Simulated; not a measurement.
Reaction (redistribution): `C[Se][SnH]([Cl])[Cl]` + `[F][In]([F])[SeH]` → `C[Se][In]([F])[F]` + `[Cl][SnH]([Cl])[SeH]`

Gas-phase electronic energies from the program, PBE0-D4/def2-TZVP geometries. CCSD(T)/CBS is the MP2 limit (def2-TZVPP, def2-QZVPP) plus CCSD(T) − MP2 in def2-TZVPP, frozen cores. DFT in def2-TZVPP. Elements past krypton have def2 core potentials. For In, Se, Sn outer-core shells are correlated without core-valence functions, which leaves a few kJ/mol of doubt a bond. Scalar relativity is left out up to krypton. One conformer a species, not always the lowest.

```csv
level,ΔE (kcal/mol)
r2SCAN0-D4,2.0
ωB97M-V,2.2
r2SCAN0,1.8
LC-ωPBE,1.8
MP2/def2-SVP,3.1
CCSD/def2-SVP,2.7
CCSD/def2-TZVPP,2.0
SCS-MP2/def2-QZVPP,2.1
```

(1) What does CCSD(T)/CBS give? (An estimate is asked.)

Largest T1 diagnostic among the species: 0.015.

## Answers

(1) The calculation gave: +2.1 kcal/mol. The listed levels differ from it by -0.1, 0.1, -0.3, -0.3, 1.0, 0.6, -0.1, 0.0 kcal/mol.

The D4 term adds +0.8 kcal/mol with B3LYP and +0.5 kcal/mol with PBE0; it sums over pairs of atoms, weighted by their polarisabilities, and B3LYP, whose exchange is more repulsive, gets the larger term. Leaving LDA and LC-ωPBE aside and taking each functional with its dispersion term where it has one, the values, not all of them listed here, spread over 0.6 kcal/mol, from B2PLYP to ωB97M-V. In def2-TZVPP, CCSD(T) changes the Hartree–Fock value by +0.8 kcal/mol (the triples alone add +0.2 kcal/mol) and MP2 changes it by +1.1 kcal/mol.

CCSD(T)/CBS has its own doubt, a few kJ/mol and more with outer-core shells, so smaller differences from it don't rank the levels.

B3LYP here is the variant with VWN-RPA as its local correlation; programs differ in this.

Wall-clock times of runs on species here (5 to 9 atoms): LC-wPBE/def2-TZVPP single point (3 runs), 2.4 to 6 s each on 2 to 4 threads; PBE0-D4/def2-TZVP vibrational analysis (4 runs), 88 s to 2.3 min each on 2 to 4 threads, plus one NVIDIA H100 GPU for one of the runs. They ran on AMD EPYC 7R13 or Arm Neoverse V2 (where recorded). Some hosts and some GPUs were shared with other jobs. The program was a development build.
